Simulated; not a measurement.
A set of 12 reactions (hydrolysis), with CCSD(T)/CBS values in kJ/mol:

```
                                                                          reaction      ΔE
                           `O[SiH2]O[SiH]1C=C1` + H₂O → `O[SiH]1C=C1` + `O[SiH2]O`    14.7
              `[CH3][Ge]([OH])([OH])[F]` + H₂O → `[CH3][Ge]([OH])([OH])[OH]` + H–F    32.6
`CC[O][Hf]([Cl])([N](C)C)[N](C)C` + H₂O → `C[N](C)[Hf]([OH])([Cl])[N](C)C` + `CCO`    16.5
                                       `O[Si]1(S)CO1` + H₂O → `O[Si]1(O)CO1` + H₂S   -41.5
                                     `C[SiH2][AsH]O` + H₂O → `O[AsH]O` + `C[SiH3]`    17.6
               `C[O][Sn]([SH])([Cl])[Cl]` + H₂O → `C[O][Sn]([OH])([Cl])[Cl]` + H₂S    45.4
                           `CO[SiH](O)O[SiH2]O` + H₂O → `CO[SiH](O)O` + `O[SiH2]O`    24.7
                                    `CO[Si](C)(N)Br` + H₂O → `CO[Si](C)(N)O` + HBr     3.8
                             `O[SiH2][SiH2][GeH3]` + H₂O → `O[SiH2][SiH2]O` + GeH₄   -50.0
                       `C=[CH][Al]([OH])[OH]` + H₂O → `[OH][Al]([OH])[OH]` + `C=C`  -125.1
                                               `C=C(C)CO` + H₂O → `C=C(O)CO` + CH₄    17.6
                         `F[CH]1[SiH2][GeH2]1` + H₂O → `O[CH]1[SiH2][GeH2]1` + H–F    -9.1
```

Gas-phase electronic energies from the program, PBE0-D4/def2-TZVP geometries. CBS: MP2 limit from def2 TZ/QZ plus the TZ coupled-cluster correction, frozen cores. This one scheme is used for every species. Functionals use def2-TZVPP. B3LYP here is the variant with VWN-RPA as its local correlation; programs differ in this. def2 core potentials past Kr. For As, Br, Ge, Hf, Sn outer-core shells are correlated without core-valence functions, which leaves a few kJ/mol of doubt a bond. Scalar relativity is left out up to krypton. Each species was taken in one conformer, which may not be the lowest.

(1) Give the mean, mean absolute and largest difference (level minus CCSD(T)/CBS, kJ/mol) for: r2SCAN-D4, PBE0-D4, ωB97M-V, B2PLYP, PBE, r2SCAN, PBE0, B3LYP, MP2/def2-TZVPP, SCS-MP2/def2-TZVPP, CCSD/def2-TZVPP, HF/def2-QZVPP, MP2/def2-QZVPP, HF/CBS(def2). (An estimate is asked.)

The largest T1 diagnostic in the set is 0.014, for `C[N](C)[Hf]([OH])([Cl])[N](C)C` (customary mark 0.02).

CCSD(T)/CBS is a level of theory with its own doubt, and the functionals carry their triple-zeta basis error, so these figures describe this set and don't rank the functionals.

Results:

(1) The program gave:
```
             level   mean  mean absolute  largest
         r2SCAN-D4   -3.6            5.8    -19.4
           PBE0-D4    1.1            5.2    -12.6
           ωB97M-V   -3.7            5.5    -12.0
            B2PLYP   -6.4            8.1    -12.8
               PBE   -2.7            8.1    -20.6
            r2SCAN   -4.7            7.1    -20.3
              PBE0   -2.1            5.7    -15.2
             B3LYP   -7.9           11.0    -18.8
    MP2/def2-TZVPP   -1.9            2.7     -5.5
SCS-MP2/def2-TZVPP   -4.8            4.9    -12.4
   CCSD/def2-TZVPP   -4.0            4.4    -10.0
     HF/def2-QZVPP  -10.4           14.2    -28.5
    MP2/def2-QZVPP   -0.2            2.8     -5.4
      HF/CBS(def2)  -10.4           14.3    -28.7
```

Wall-clock times of runs on species here (2 to 28 atoms): PBE0-D4/def2-TZVPP single point (34 runs), 0.15 to 14 s each on 2 to 11 threads, plus one NVIDIA H100 GPU for 7 of the runs; r2SCAN-D4/def2-TZVPP single point (34 runs), 0.45 to 9.5 s each on 2 to 11 threads, plus one NVIDIA H100 GPU for 7 of the runs; CCSD(T)/def2-QZVPP single point (7 runs), 0.75 to 33 s each on 2 threads, plus one NVIDIA H100 GPU for one of the runs; MP2/def2-QZVPP single point (26 runs), 4.9 to 35 s each on 2 to 11 threads, plus one NVIDIA H100 GPU for 7 of the runs; PBE0-D4/def2-TZVP relaxation (34 runs), 0.6 s to 2.3 min each on 2 to 11 threads, plus one NVIDIA H100 GPU for 7 of the runs; CCSD(T)/def2-TZVPP single point (34 runs), 0.25 s to 6 min each on 2 to 11 threads, plus one NVIDIA H100 GPU for 7 of the runs. They ran on various AMD EPYC, Arm Neoverse and Intel Xeon processors (where recorded). Some hosts and some GPUs were shared, and the program was a development build.
